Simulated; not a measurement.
The numbers below are computed, except where a source is named.
All-electron atom: Am4+ in [Rn] 5f5. Level of theory: scalar-relativistic Kohn-Sham, r2SCAN, spin-polarised, spherical densities, finite nucleus; open shells are filled with parallel spins first (spin-orbit coupling, left out, can overturn this in heavy ions); meta-GGA in the generalised Kohn-Sham scheme; Fermi nuclear charge, rms radius 5.9048 fm (a radial shooting solver on a logarithmic mesh with Libxc functionals).

Normalised radial functions P(r) = r R(r), r in bohr:

r	6p up	5f down
0.00126	0.0038	0.0000
0.001694	0.0061	0.0000
0.002259	0.0096	0.0000
0.003038	0.0151	0.0000
0.004052	0.0235	0.0000
0.005447	0.0363	0.0000
0.007265	0.0545	0.0001
0.009768	0.0803	0.0001
0.01303	0.1121	0.0004
0.01752	0.1479	0.0012
0.02336	0.1756	0.0032
0.03141	0.1768	0.0085
0.04189	0.1262	0.0210
0.05632	0.0059	0.0496
0.07512	-0.1493	0.1055
0.101	-0.2479	0.2048
0.1347	-0.1610	0.3389
0.1811	0.1204	0.4699
0.2416	0.3417	0.4957
0.3222	0.2029	0.3171
0.4332	-0.2625	-0.0957
0.5777	-0.5161	-0.5812
0.7768	-0.1552	-0.9225
1.036	0.5297	-0.9646
1.393	0.9357	-0.7709
1.858	0.8017	-0.4945
2.498	0.4049	-0.2385
3.331	0.1209	-0.0836
4.479	0.0178	-0.0180

6p up: eigenvalue -63.755 eV, 4 radial nodes at r = 0.0570, 0.162, 0.370, 0.831 bohr, <r> = 1.62 bohr, 90 % of the charge inside 2.30 bohr. 5f down (empty): eigenvalue -41.781 eV, 1 radial node at r = 0.408 bohr, <r> = 1.20 bohr, 90 % of the charge inside 1.88 bohr.

Time and hardware: the run behind this needed 0.36 s (wall time) on one thread (processor not recorded).
